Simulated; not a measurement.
A set of 12 reactions (substitution), with CCSD(T)/CBS values in kJ/mol:

| reaction | ΔE |
| --- | --- |
| `O=CCC1CO1` + HCl → `ClCC1CO1` + `C=O` | 53.6 |
| `CBB(C)F` + `C=CNC` → `C=CN(C)C` + `BB(C)F` | 61.6 |
| `[TeH]CI` + H₂S → `SC[TeH]` + HI | 7.5 |
| `CB(F)OC(C)=O` + `N[SiH2][SiH2]N` → `CN[SiH2][SiH2]N` + `CC(=O)OBF` | 94.7 |
| `CB1B[SiH2]1` + `N[Si](O)(O)O` → `CO[Si](N)(O)O` + `B1B[SiH2]1` | 106.1 |
| `C=CB(C=C)C=C` + `CC(O)F` → `C=COC(C)F` + `C=CBC=C` | 69.5 |
| `N#[C][Sn]([F])([F])[C]#N` + `[OH][GaH2]` → `N#C[O][GaH2]` + `N#[C][SnH]([F])[F]` | 50.4 |
| `C[Se]CC#N` + `[O]=[Mo](=[O])([OH])[F]` → `C[O][Mo](=[O])(=[O])[F]` + `N#CC[SeH]` | 54.9 |
| `CCC[BH][AlH2]` + HCl → `[AlH2][BH]CCl` + `CC` | 16.4 |
| `CNB(C)C` + `N=CF` → `C/N=C\F` + `CBNC` | 58.3 |
| `OCC(O)CF` + `[OH][SnH3]` → `FC[O][SnH3]` + `OCCO` | 20.3 |
| `C[CH](C)[Zn][F]` + H₂S → `C[CH](S)[Zn][F]` + CH₄ | -2.5 |

Computed with an electronic-structure code on PBE0-D4/def2-TZVP structures; ΔE is electronic, products minus reactants. CBS: MP2 limit from def2 TZ/QZ plus the TZ coupled-cluster correction, frozen cores. This one scheme is used for every species. DFT in def2-TZVPP. B3LYP here is the variant with VWN-RPA as its local correlation; programs differ in this. Elements past krypton have def2 core potentials. For Ga, I, Mo, Se, Sn, Te outer-core shells are correlated without core-valence functions, which leaves a few kJ/mol of doubt a bond. Scalar relativity is left out up to krypton. Each species was taken in one conformer, which may not be the lowest. Close contacts that the SMILES don't draw, and that count in the energies: Cl···B 2.18 Å in `[AlH2][BH]CCl`.

(1) Give the mean, mean absolute and largest difference (level minus CCSD(T)/CBS, kJ/mol) for: PBE-D4, r2SCAN-D4, PBE0-D4, B2PLYP, PBE, r2SCAN, PBE0, B3LYP, HF/def2-TZVPP, CCSD/def2-TZVPP, MP2/def2-QZVPP, SCS-MP2/def2-QZVPP, MP2/CBS(def2), CCSD/CBS(def2). (Estimate.)

The largest T1 diagnostic in the set is 0.025, for `[O]=[Mo](=[O])([OH])[F]` (customary mark 0.02).

CCSD(T)/CBS is a level of theory with its own doubt, and the functionals carry their triple-zeta basis error, so these figures describe this set and don't rank the functionals.

Answers

(1) The calculation gave: 
| level | mean | mean absolute | largest |
| --- | --- | --- | --- |
| PBE-D4 | -5.3 | 7.2 | -31.7 |
| r2SCAN-D4 | -3.5 | 7.2 | -29.1 |
| PBE0-D4 | -3.7 | 5.8 | -31.5 |
| B2PLYP | -4.2 | 5.2 | -16.5 |
| PBE | -6.1 | 8.5 | -32.5 |
| r2SCAN | -3.8 | 7.6 | -29.4 |
| PBE0 | -4.4 | 7.2 | -32.3 |
| B3LYP | -6.7 | 8.7 | -29.4 |
| HF/def2-TZVPP | -7.0 | 9.1 | -28.5 |
| CCSD/def2-TZVPP | -0.9 | 3.1 | -6.1 |
| MP2/def2-QZVPP | 1.4 | 2.5 | 5.6 |
| SCS-MP2/def2-QZVPP | -1.4 | 2.0 | -4.5 |
| MP2/CBS(def2) | 1.9 | 3.2 | 7.0 |
| CCSD/CBS(def2) | 0.2 | 1.1 | 4.1 |

Wall-clock times of runs on species here (2 to 16 atoms): PBE-D4/def2-TZVPP single point (46 runs), 0.2 to 22 s each on 2 to 8 threads, plus one NVIDIA H100 GPU for 5 of the runs; r2SCAN-D4/def2-TZVPP single point (46 runs), 0.45 to 23 s each on 2 to 8 threads, plus one NVIDIA H100 GPU for 5 of the runs; PBE0-D4/def2-TZVP relaxation (46 runs), 0.6 s to 3.3 min each on 2 to 8 threads, plus one NVIDIA H100 GPU for 6 of the runs; PBE0-D4/def2-TZVP vibrational analysis (36 runs), 1.5 s to 4 min each on 2 to 8 threads. They ran on various AMD EPYC, Arm Neoverse and Intel Xeon processors (where recorded). Some hosts and some GPUs were shared with other jobs. The program was a development build.
